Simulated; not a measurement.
Values are calculated unless marked as measured or tabulated.
All-electron atom: neutral meitnerium in [Hg] 5f14 6p5.75 6d7 7s2 7d0.25 (fractional occupations, a model configuration). Code: a radial shooting solver on a logarithmic mesh with Libxc functionals. Model: non-relativistic Kohn-Sham, LDA (Slater exchange, Perdew-Wang correlation), spin-polarised, spherical densities, point nucleus; open shells are filled with parallel spins first (spin-orbit coupling, left out, can overturn this in heavy ions); relativity is left out, which matters for an element this heavy.

Local quantities along the radius. ELF = 1/(1 + alpha^2) is the electron localisation function; alpha = (tau - tau_W)/tau_unif compares the Pauli kinetic energy density with that of the uniform gas (summed over spins); -r V(r) is the screened charge that the Kohn-Sham potential of spin up presents (atomic units).

| r (bohr) | ELF | alpha | -r V(r) |
|---|---|---|---|
| 0.0004619 | 0.999 | 0.02392 | 108.7 |
| 0.0006727 | 0.999 | 0.02543 | 108.5 |
| 0.0009797 | 0.999 | 0.02783 | 108.3 |
| 0.001438 | 0.999 | 0.03184 | 107.9 |
| 0.002095 | 0.999 | 0.03862 | 107.4 |
| 0.003051 | 0.997 | 0.05122 | 106.7 |
| 0.004444 | 0.994 | 0.07724 | 105.7 |
| 0.006472 | 0.981 | 0.1395 | 104.3 |
| 0.009502 | 0.906 | 0.3212 | 102.2 |
| 0.01384 | 0.590 | 0.8338 | 99.43 |
| 0.02016 | 0.338 | 1.400 | 95.71 |
| 0.02936 | 0.558 | 0.8909 | 90.81 |
| 0.04276 | 0.690 | 0.6709 | 84.51 |
| 0.06277 | 0.423 | 1.167 | 76.52 |
| 0.09143 | 0.555 | 0.8948 | 67.20 |
| 0.1332 | 0.565 | 0.8773 | 56.67 |
| 0.1939 | 0.434 | 1.141 | 45.47 |
| 0.2847 | 0.693 | 0.6657 | 34.29 |
| 0.4147 | 0.254 | 1.716 | 24.47 |
| 0.604 | 0.711 | 0.6378 | 15.89 |
| 0.8797 | 0.381 | 1.274 | 9.486 |
| 1.281 | 0.571 | 0.8666 | 5.396 |
| 1.881 | 0.488 | 1.025 | 2.920 |
| 2.74 | 0.284 | 1.586 | 1.654 |
| 3.99 | 0.449 | 1.107 | 1.037 |
| 5.811 | 0.401 | 1.221 | 0.6652 |
| 8.464 | 0.000 | 50.55 | 0.3948 |
| 12.43 | 0.003 | 17.85 | 0.3944 |
| 18.1 | 0.013 | 8.712 | 0.4721 |
| 26.36 | 0.012 | 9.052 | 0.4427 |
| 38.39 | 0.001 | 35.99 | 0.2320 |

On this mesh the ELF has minima near r = 0.020, 0.075, 0.16, 0.41, 0.88, 2.7 bohr, which separate the shells, and maxima near 0.043 (0.69), 0.11 (0.65), 0.28 (0.69), 0.60 (0.71), 1.6 (0.62), 4.8 (0.54).

Timing: the calculation behind this took 0.33 s (wall time) on one thread of Arm Neoverse V2. The host was shared with other jobs.
